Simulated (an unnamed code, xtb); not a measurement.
One start, two levels: C2H7ClSi (intended: SMILES CC[SiH2]Cl), torsions set: C1-C2-Si3-Cl4 = 180 deg, H5-C1-C2-Si3 = 180 deg.

```xyz
11

C      1.3204    -0.1034     0.5774
C      0.0336     0.6521     0.2719
Si    -1.1587    -0.4130    -0.7062
Cl    -2.9122     0.6609    -1.1052
H      2.0177     0.5386     1.1571
H      1.0852    -1.0052     1.1810
H      1.8129    -0.4272    -0.3640
H     -0.4536     0.9600     1.2209
H      0.2693     1.5607    -0.3212
H     -1.4850    -1.6215     0.0654
H     -0.5296    -0.8017    -1.9770
```
Charge 0, spin multiplicity 1.

With GFN2-xTB as run in xtb the first stationary point (minimum) lies 2.46 kcal/mol below the start; the intended bonds are there; point group Cs.

Problem. What does PBE0/def2-TZVP, restricted in the unnamed code give from the same start?

Solution. The same connectivity: the first stationary point (minimum) lies 1.45 kcal/mol below the start; the intended bonds are there; point group Cs.
Distances (Å): C1–C2 1.528, C1–H5 1.092, C1–H6 1.093, C1–H7 1.093, C2–Si3 1.865, C2–H8 1.095, C2–H9 1.095, Si3–Cl4 2.063, Si3–H10 1.485, Si3–H11 1.485; angles (°): C2–C1–H5 111.2, C2–C1–H6 111.6, C2–C1–H7 111.6, H5–C1–H6 107.4, H5–C1–H7 107.4, H6–C1–H7 107.4, C1–C2–Si3 112.5, C1–C2–H8 110.8, C1–C2–H9 110.8, Si3–C2–H8 108.1, Si3–C2–H9 108.1, H8–C2–H9 106.3, C2–Si3–Cl4 110.2, C2–Si3–H10 111.2 (the first ones only).  Bonds are judged by distance (1.2 times the sum of covalent radii, 1.32 for bridging hydrogen, 1.5 where pieces are held stiffly; atoms across a flat four-ring of two O, N, S or halogen bridges, and doubly bridged s-block atoms, are not joined).
